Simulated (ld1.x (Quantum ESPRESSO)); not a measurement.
**Configuration tests for zinc (PAW)**

Zn, PAW, made with ld1.x (Quantum ESPRESSO) 7.5 (LDA (PZ), scalar-relativistic). Core [Ne], reference 3s2 3p6 3d10 4s2 4p0. Waves: 3s (bound): rcut 0.90, rcutus 1.00 bohr; 4s (bound): rcut 0.90, rcutus 1.00 bohr; 3p (bound): rcut 1.05, rcutus 1.45 bohr; 4p (bound, empty): rcut 1.05, rcutus 1.45 bohr; 3d (bound): rcut 0.95, rcutus 1.30 bohr; 3d channel at -0.1 Ry: rcut 0.95, rcutus 1.30 bohr. Local part: all-electron potential smoothed inside 0.85 bohr (lloc = -1). Core correction: Bessel-smoothed model core, default radius (core density twice the valence density). Augmentation charge: PSQ, inside the norm-conserving radii.

Energies are relative to the spin-unpolarised reference configuration 3s2 3p6 3d10 4s2 4p0; without spin polarisation the order of configurations can differ from experiment. Spin-polarised rows fill each open shell by Hund’s rule, majority spin first.

Its overlap operator is not positive definite in a basis up to 400 Ry (lowest eigenvalue s -0.01, p -2.62), so the file is unfit for use: the generalised eigenproblem breaks down once the basis is large enough, and its test numbers describe a broken file.

```csv
valence configuration,charge,ΔE all-electron (eV),error AE − PS (meV)
3s2 3p6 3d10 4s1 4p0,+1,10.190,-2.0
3s2 3p6 3d10 4s0 4p0,+2,28.959,-7.3
3s2 3p6 3d9 4s0 4p0,+3,69.849,-82
3s2 3p6 3d9 4s2 4p0,+1,18.205,-80
3s2 3p6 3d10 4s1.5 4p0,+0.5,4.078,-0.6
3s2 3p6 3d8 4s0 4p0,+4,131.997,-653
3s2 3p6 3d9 4s2 4p1,0,12.355,-5.1
3s2 3p6 3d10 4s1 4p0 (spin-polarised),+1,9.942,-2.1
3s2 3p6 3d9 4s0 4p0 (spin-polarised),+3,69.578,-82
```

The ghost test of this file was not conclusive.

Timing: the calculation behind this took 2.3 s (wall time) on one thread (processor not recorded).
